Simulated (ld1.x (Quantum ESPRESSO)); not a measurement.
## Pseudopotential generation for thallium (Tl): ultrasoft, PBE, scalar-relativistic.

ld1.x (Quantum ESPRESSO) 7.5 input, shortened:

```
&input
   title='Tl', zed=81., rel=1, dft='PBE', iswitch=3,
   config='[Xe] 4f14 5d10 6s2 6p0.5'
 /
 &inputp
   pseudotype=3, tm=.true., lloc=-1, rcloc=1.82,
   nlcc=.true., rcore=1.45
 /
4
6S  1  0   2.00   0.00  2.30  2.45  0.0
6S  1  0   0.00  -0.45  2.30  2.45  0.0
6P  2  1   0.50   0.00  1.75  2.30  0.0
6P  2  1   0.00   2.65  1.75  2.30  0.0
 &test
   configts(1)='6s2 6p0.5'
 /
```

All-electron outer shells of the reference configuration (PBE, scalar-relativistic, ld1.x):

```json
{"shell": "5d", "level (eV)": "-18.89", "outermost node (bohr)": "0.53", "outermost maximum (bohr)": "1.11"}
{"shell": "6s", "level (eV)": "-12.74", "outermost node (bohr)": "1.04", "outermost maximum (bohr)": "2.05"}
{"shell": "6p", "level (eV)": "-5.11", "outermost node (bohr)": "1.23", "outermost maximum (bohr)": "2.80"}
```

Results:

```json
{"Cutoffs needed": "6 Ry and 8 Ry (the cutoffs (Ry, on a coarse ladder) from which the occupation-weighted sum of valence levels, in a spherical-Bessel basis at the reference potential, stays within 10 and 1 mRy of its value at 400 Ry)", "Ghost test": "ghost states, extra bound levels that the all-electron valence spectrum of the same l lacks: s at -32.7 eV, d at -6.2 eV; a true bound ghost makes a file unfit for plane-wave use (spherical-Bessel basis up to 400 Ry, 20 bohr box)", "Configuration tests": "test run stopped at test 3 of 7 (negative rho)", "Lowest eigenvalue of the overlap operator": "0.24 (s channel)"}
```

Generation and tests took about 0.92 s on one core of a shared server CPU.
